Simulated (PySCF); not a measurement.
Method: B3LYP-D3(BJ)/def2-TZVP // BP86-D3(BJ)/def2-SVP (PySCF). Gas-phase values, no solvent. One relaxed conformer stands for a flexible species; it need not be the lowest. B3LYP has the VWN-RPA correlation part, as in Gaussian. 

Reference species: [Cr(=O)2(OCH3)2] (neutral, multiplicity 1).

The charge on the central atom (Mulliken) is 1.41 e, the mean distance from the central atom to its bonded neighbours is 1.660 Å and the LUMO is -3.80 eV. The HOMO–LUMO gap comes out as 4.63 eV.

After one change: the charge on the central atom (Mulliken) increases by 0.40 e; the mean distance from the central atom to its bonded neighbours increases by 0.129 Å; the LUMO increases by 1.35 eV; the HOMO–LUMO gap goes up by 1.31 eV.

### Question
What was changed between the two runs? The new species is one of these.
(A) [Zr(OCH3)4]
(B) [W(=O)2(OCH3)2]
(C) [Mo(=O)2(OCH3)2]
(D) [Nb(=O)(OCH3)3]

### Answer
C, [Mo(=O)2(OCH3)2]
